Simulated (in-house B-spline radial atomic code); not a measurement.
Ra⁷⁺: [Xe] 4f14 5d10 6s2 (6p1/2)1

Computed with a B-spline radial code for spherical atoms: Dirac-Hartree-Fock, average of the jj configuration, Fermi nucleus of rms radius 5.7211 fm.

Effective charges: Z_r = [3n² - l(l+1)]/(2<r>) from the radius, Z_e = n√(-2ε) from the energy, and Slater's rules. Values are occupation-weighted means over j. An effective charge above Z reflects the relativistic contraction of the inner shells.

| shell | electrons | ε (eV) | <r> (bohr) | Z_r | Z_e | Slater |
| --- | --- | --- | --- | --- | --- | --- |
| 1s | 2 | -104730 | 0.01457 | 102.99 | 87.74 | 87.70 |
| 2s | 2 | -19473 | 0.06043 | 99.28 | 75.66 | 83.85 |
| 2p | 6 | -16670 | 0.05571 | 89.75 | 70.01 | 83.85 |
| 3s | 2 | -4969.8 | 0.157 | 85.98 | 57.34 | 76.75 |
| 3p | 6 | -4158.4 | 0.1596 | 78.31 | 52.45 | 76.75 |
| 3d | 10 | -3294.1 | 0.1464 | 71.73 | 46.68 | 66.85 |
| 4s | 2 | -1323 | 0.3434 | 69.89 | 39.44 | 60.25 |
| 4p | 6 | -1049.6 | 0.3657 | 62.89 | 35.13 | 60.25 |
| 4d | 10 | -723.85 | 0.383 | 54.83 | 29.18 | 48.85 |
| 4f | 14 | -384.1 | 0.387 | 46.51 | 21.25 | 37.45 |
| 5s | 2 | -350.77 | 0.7365 | 50.92 | 25.39 | 30.35 |
| 5p | 6 | -265.06 | 0.823 | 44.35 | 22.07 | 30.35 |
| 5d | 10 | -159.05 | 0.979 | 35.24 | 17.10 | 16.85 |
| 6s | 2 | -112.1 | 1.571 | 34.38 | 17.22 | 12.00 |
| 6p | 1 | -96.654 | 1.709 | 31.01 | 15.99 | 12.00 |

The least bound orbital is 6p1/2 at -96.65 eV, and it is also the most diffuse (<r> = 1.709 bohr).

For the 1s electron the small component carries 11.5 % of the norm, the zero-frequency Breit interaction raises the level by 437.5 eV, self-energy by 293 eV, and vacuum polarisation lowers it by 68.55 eV.

The density falls to 0.001 bohr⁻³ at 2.981 bohr; Σ<r²> = 31.203 bohr² gives, by the non-relativistic formula and without the paramagnetism of open shells, a Langevin diamagnetic susceptibility of -24.71×10⁻⁶ cm³/mol.

Run time: the run behind this took 1.7 s (wall time) on one thread (processor not recorded).
